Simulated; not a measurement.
Reactions of CH6BFOSi, SMILES `CB(F)[SiH2]O`.

Calculated with an electronic-structure code (gas phase, PBE0-D4/def2-TZVP geometries, no zero-point term in ΔE). CBS: MP2 limit from def2 TZ/QZ plus the TZ coupled-cluster correction, frozen cores. This one scheme is used for every species. DFT in def2-TZVPP. For Br, Ge outer-core shells are correlated without core-valence functions, which leaves a few kJ/mol of doubt a bond. Scalar relativity is left out up to krypton. Each species was taken in one conformer, which may not be the lowest. Close contacts that the SMILES don't draw, and that count in the energies: Cl···B 2.18 Å in `[AlH2][BH]CCl`.

```csv
reaction,CCSD(T)/CBS(def2) (eV)
`CB(F)[SiH2]O` + H₂ → `CB[SiH2]O` + H–F,1.25
`CB(F)[SiH2]O` + `BNCC` → `CB(F)[SiH3]` + `BNC(C)O`,1.33
`CB(F)[SiH2]O` + `[OH][GeH2][OH]` → `O[SiH2][O][GeH2][OH]` + `CBF`,-1.73
`CB(F)[SiH2]O` + H–F → `O[SiH2]B(F)F` + CH₄,?
`CB(F)[SiH2]O` + H₂ → `CBF` + `O[SiH3]`,-0.55
`CB(F)[SiH2]O` + `C#C` → `C#C[SiH2]B(C)F` + H₂O,0.38
`CB(F)[SiH2]O` + NH₃ → `CB(N)F` + `O[SiH3]`,?
`CB(F)[SiH2]O` + HBr → `O[SiH2]B(F)Br` + CH₄,-0.96
`CB(F)[SiH2]O` + `[AlH2][BH]CCl` → `CB(F)[SiH2][AlH2]` + `OBCCl`,?
`CB(F)[SiH2]O` + `FCC(F)Cl` → `CB(Cl)[SiH2]O` + `FCC(F)F`,0.35
```

Q: Fill in the missing values. (Estimate.)

A: The calculation gave: `CB(F)[SiH2]O` + H–F → `O[SiH2]B(F)F` + CH₄: -1.61 eV; `CB(F)[SiH2]O` + NH₃ → `CB(N)F` + `O[SiH3]`: -1.64 eV; `CB(F)[SiH2]O` + `[AlH2][BH]CCl` → `CB(F)[SiH2][AlH2]` + `OBCCl`: -1.24 eV.

Largest T1 diagnostic: 0.014, for `CB(F)[SiH2][AlH2]`.

Wall times of runs on species here (2 to 13 atoms): PBE0-D4/def2-TZVPP single point (26 runs), 0.05 to 6 s each; PBE0-D4/def2-TZVP vibrational analysis (20 runs), 0.15 s to 2.9 min each. They ran on 2 to 4 threads of various AMD EPYC and Arm Neoverse processors (where recorded). Some hosts were shared with other jobs. The program was a development build.
